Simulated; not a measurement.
Task: Species: Cm XII. Configuration: [Hg] 5f3 6p2. Calculated with a radial shooting solver on a logarithmic mesh with Libxc functionals: scalar-relativistic Kohn-Sham, BLYP, spin-polarised, spherical densities, finite nucleus; open shells are filled with parallel spins first (spin-orbit coupling, left out, can overturn this in heavy ions); Fermi nuclear charge, rms radius 5.8153 fm. Some entries of the table are withheld. Estimate them.

| orbital | occ. | eigenvalue (eV) | <1/r> (bohr^-1) | <r^2> (bohr^2) |
|---|---|---|---|---|
| 1s up | 1 | -128890.9 | 132.6 | 0.0002317 |
| 1s down | 1 | -128890.8 | 132.6 | 0.0002317 |
| 2s up | 1 | -24650.25 | 31.29 | 0.003441 |
| 2s down | 1 | -24650.17 | 31.29 | 0.003441 |
| 2p up | 3 | -20206.66 | 25.51 | 0.003148 |
| 2p down | 3 | -20206.54 | 25.51 | 0.003148 |
| 3s up | 1 | -6445.439 | 11.49 | 0.02205 |
| 3s down | 1 | -6444.834 | 11.49 | 0.02204 |
| 3p up | 3 | -5223.907 | 9.880 | 0.02404 |
| 3p down | 3 | -5223.267 | 9.880 | 0.02404 |
| 3d up | 5 | -4229.579 | 9.118 | 0.02009 |
| 3d down | 5 | -4229.058 | 9.119 | 0.02009 |
| 4s up | 1 | -1816.188 | 5.032 | 0.1007 |
| 4s down | 1 | -1815.714 | 5.031 | 0.1007 |
| 4p up | 3 | -1417.426 | 4.379 | 0.1188 |
| 4p down | 3 | -1416.999 | 4.379 | 0.1188 |
| 4d up | 5 | -1039.269 | 3.955 | 0.1289 |
| 4d down | 5 | -1038.797 | 3.955 | 0.1288 |
| 4f up | 7 | -647.6215 | 3.618 | 0.1245 |
| 4f down | 7 | -646.9623 | 3.618 | 0.1244 |
| 5s up | 1 | -548.1634 | 2.314 | 0.4164 |
| 5s down | 1 | -546.1699 | 2.318 | 0.4151 |
| 5p up | 3 | -420.9323 | 1.993 | 0.5272 |
| 5p down | 3 | -418.4950 | 1.998 | 0.5248 |
| 5d up | 5 | -292.1746 | 1.692 | (1) |
| 5d down | 5 | -289.2475 | 1.699 | (2) |
| 6s up | 1 | -211.4815 | (3) | 1.637 |
| 6s down | 1 | -207.3432 | (4) | 1.644 |
| 6p up | 2 | -172.0410 | 0.9510 | 2.136 |
| 5f up | 3 | -169.5148 | 1.301 | 1.113 |
| 6p down | 0 | -168.1589 | 0.9433 | 2.169 |
| 5f down | 0 | -165.9297 | 1.308 | 1.107 |

Result: 
(1) 5d up <r^2> (bohr^2): 0.6945
(2) 5d down <r^2> (bohr^2): 0.6895
(3) 6s up <1/r> (bohr^-1): 1.104
(4) 6s down <1/r> (bohr^-1): 1.103

The run behind this took 0.4 s of wall time on one thread (processor not recorded).
